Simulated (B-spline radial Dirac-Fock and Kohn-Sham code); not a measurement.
In the model described below, an M5 (3d5/2) vacancy in the At⁵⁺ ion, configuration [Xe] 4f14 5d10 6s2, inside a Watson sphere of charge -5 and radius 3 Å (a model of the Madelung potential; inside it an electron's potential energy is raised by 24.0 eV), lives for 0.22 fs, which corresponds to a natural width of 2.98 eV. Out of 1000 such holes, about 33 decay by emitting a photon and the rest by ordinary Auger emission. The strongest X-ray line is Mα1 (M5-N7) at 2583.1 eV, with 92 % of the radiative rate. The strongest electron group is M5-N6N7 near 2298 eV, with 18 % of the non-radiative rate.

Model: one-electron (LDA, Dirac) transition rates at Dirac-Fock energies. Program: a radial atomic solver.

Values without a named source are computed, but for edge energies of neutral atoms, which are taken from tables.
